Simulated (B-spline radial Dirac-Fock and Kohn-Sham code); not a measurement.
**Db³⁺: photoemission with 92.6 eV photons**

System: dubnium as Db³⁺ in the configuration [Rn] 5f14 6d2 (predicted ground configuration).

Calculated with a B-spline atomic structure program, using a relativistic central-field model (Hartree-Slater potential of the initial state, Latter tail, multipole expansion of the photon field, Dirac-Fock thresholds). The asymmetry parameter β is from the dipole term alone. Kinetic energies are from the vacuum level. Open shells are spread statistically over j, without multiplet splitting.

```
  subshell  electrons  binding (eV)  kinetic (eV)  σ (kb)     β
O6 (5f5/2)          6         58.69         33.91    8770  0.40
O7 (5f7/2)          8         55.45         37.15   13000  0.33
P2 (6p1/2)          2         89.41          3.19    1260  1.93
P3 (6p3/2)          4         65.17         27.43     575  1.30
P4 (6d3/2)        0.8         32.18         60.42     117  1.46
P5 (6d5/2)        1.2         30.98         61.62     137  1.90
```

Branching ratios of the spin-orbit partners (statistical value in brackets): 5f 1.49 (1.33), 6p 0.46 (2.00), 6d 1.17 (1.50).

At such low photon energies correlation between channels can change these cross sections by tens of per cent.
